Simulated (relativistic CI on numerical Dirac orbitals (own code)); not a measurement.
## Cf⁷⁹⁺: q coefficients and field-shift factors

Calculated at this level of theory: Dirac-Coulomb-Breit CI, orbitals from a KLI potential per configuration, derivatives by finite differences, unscaled Slater integrals, QED left out (own radial code, finite nucleus).

CI space (outside the closed core [Ne]): 3s2 3p6 3d, 3s2 3p5 3d2, 3s2 3p4 3d3, 3s 3p6 3d2, 3p6 3d3, 3s 3p5 3d3, 3s2 3p6 4s, 3s2 3p6 4p. Levels of other configurations are missing.

With x = (α/α₀)² − 1 an excitation energy changes as ω = ω₀ + qx; K = 2q/ω₀ is the relative enhancement. Terms are leading LS components, so labels can repeat. The field-shift factor is F = δν/δ⟨r²⟩ for the transition from the lowest level.

Lowest level 3s2 3p6 3d 2D_3/2.

| Level | ω₀ (cm⁻¹) | q (cm⁻¹) | K | F (GHz/fm²) |
| --- | --- | --- | --- | --- |
| 3s2 3p6 3d 2D_5/2 | 2293636 | 2.382e+06 | 2.08 | 236 |
| 3s2 3p5 3d2 4D°_3/2 | 3049387 | 312300 | 0.205 | 157 |
| 3s2 3p5 3d2 4D°_1/2 | 3104754 | 342400 | 0.221 | 160 |
| 3s2 3p5 3d2 4F°_5/2 | 3131814 | 305800 | 0.195 | 163 |
| 3s2 3p5 3d2 2G°_7/2 | 3143790 | 283600 | 0.18 | 166 |
| 3s2 3p5 3d2 2P°_3/2 | 3442638 | 344700 | 0.2 | 170 |
| 3s2 3p5 3d2 4D°_5/2 | 5264753 | 2.679e+06 | 1.02 | 396 |
| 3s2 3p5 3d2 4G°_9/2 | 5307675 | 2.647e+06 | 0.997 | 417 |
| 3s2 3p5 3d2 4F°_7/2 | 5355095 | 2.668e+06 | 0.996 | 411 |
| 3s2 3p5 3d2 4D°_3/2 | 5404389 | 2.69e+06 | 0.995 | 391 |
| 3s2 3p5 3d2 4P°_5/2 | 5421321 | 2.676e+06 | 0.987 | 401 |
| 3s2 3p5 3d2 2H°_11/2 | 5428810 | 2.627e+06 | 0.968 | 422 |
| 3s2 3p5 3d2 2G°_7/2 | 5446810 | 2.659e+06 | 0.976 | 400 |

At this charge energies of transitions that change n are usually good to better than 1 %, and those within a shell (Δn = 0) to a few per cent.
